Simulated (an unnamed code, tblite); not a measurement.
Cost and result up the ladder for [Cr(C6H5Me)2]+ (C14H16Cr⁺) (31 atoms). The state is a doublet with charge 1. Geometry: PBE-D4/def2-SVP.

```xyz
31

Cr   -0.046   -0.187   -0.025
C    -1.652    0.466    1.277
C    -1.710    0.725    2.756
C    -1.294    1.507    0.358
C    -1.239    1.264   -1.049
C    -1.532   -0.033   -1.563
C    -1.880   -1.084   -0.661
C    -1.937   -0.833    0.743
H    -2.737    1.044    3.034
H    -1.477   -0.184    3.343
H    -1.019    1.534    3.061
H    -0.999    2.491    0.749
H    -0.905    2.061   -1.728
H    -1.427   -0.239   -2.637
H    -2.040   -2.103   -1.041
H    -2.142   -1.665    1.433
C     1.757   -0.043   -1.221
C     2.016    0.516   -2.590
C     1.859    0.782   -0.053
C     1.614    0.253    1.251
C     1.248   -1.116    1.409
C     1.130   -1.950    0.257
C     1.382   -1.415   -1.043
H     3.093    0.396   -2.839
H     1.437   -0.014   -3.370
H     1.785    1.597   -2.646
H     2.072    1.855   -0.170
H     1.641    0.919    2.125
H     0.995   -1.508    2.404
H     0.782   -2.987    0.363
H     1.225   -2.049   -1.928
```

The unnamed code on 2 threads of AMD EPYC 7R13 on a shared host and a share (18 GiB) of an NVIDIA H100 80GB HBM3; xTB runs through tblite. Times are rough, summed over both states, and most runs start from the orbitals of an earlier one. PBE0-D4/def2-TZVP serves as the yardstick here, not as an exact answer. The other state is a triplet.

The xTB rows come from tblite. Single mean-field runs in def2-TZVP are fitted with def2-universal-jkfit.

Raw xTB energies of ions are shifted by several eV, and xTB has no spin-polarisation term.

```csv
level,functions,vertical IE (eV),difference from PBE0-D4/def2-TZVP (eV)
GFN1-xTB,97,17.36,6.63
PBE-D4/def2-TZVP (with forces),575,11.07,0.34
GFN2-xTB,81,15.83,5.10
r2SCAN-D4/def2-TZVP (with forces),575,10.79,0.06
PBE0-D4/def2-TZVP,575,10.73,0.00
```

(1) Estimate how long each takes.

## Answers

(1) PBE-D4/def2-TZVP (with forces) 11 s; PBE0-D4/def2-TZVP 13 s; r2SCAN-D4/def2-TZVP (with forces) 18 s. On shared hardware such times vary by a factor of up to 3.
